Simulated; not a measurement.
Species: the lithium ion Li2+. Configuration: 1s0.5 2s0.5 (fractional occupations, a model configuration).

Method: scalar-relativistic Kohn-Sham, exchange-only B88, spin-unpolarised, spherical densities, finite nucleus; Fermi nuclear charge, rms radius 2.444 fm; without spin polarisation the odd electron is poorly described; computed with a radial shooting solver on a logarithmic mesh with Libxc functionals.

Energy parts (eV):
total: -76.172
kinetic: 76.190
electron-nucleus: -152.640
Hartree: 11.917
exchange: -11.639

Orbitals (lengths in bohr, moments of r in powers of bohr; r(max) is where P^2 peaks; r(90%) holds 90 % of the orbital's charge):
| orbital | occ. | eigenvalue (eV) | r(90%) | r(max) | <r^4> | <r^2> |
|---|---|---|---|---|---|---|
| 1s | 0.5 | -111.3340 | 0.878 | 0.3261 | 0.2712 | 0.3262 |
| 2s | 0.5 | -22.6754 | 3.26 | 1.835 | 46.83 | 5.319 |

The highest occupied level is 2s at -22.675 eV. The electron density at the nucleus is 5.027 e/bohr^3 (large components only). The density falls to 0.001 e/bohr^3 at r = 2.99 bohr.

Empty levels of this run are not shown, since the potential may be unsettled where no density lies.

Timing: the calculation behind this took 0.15 s (wall time) on one thread (processor not recorded).
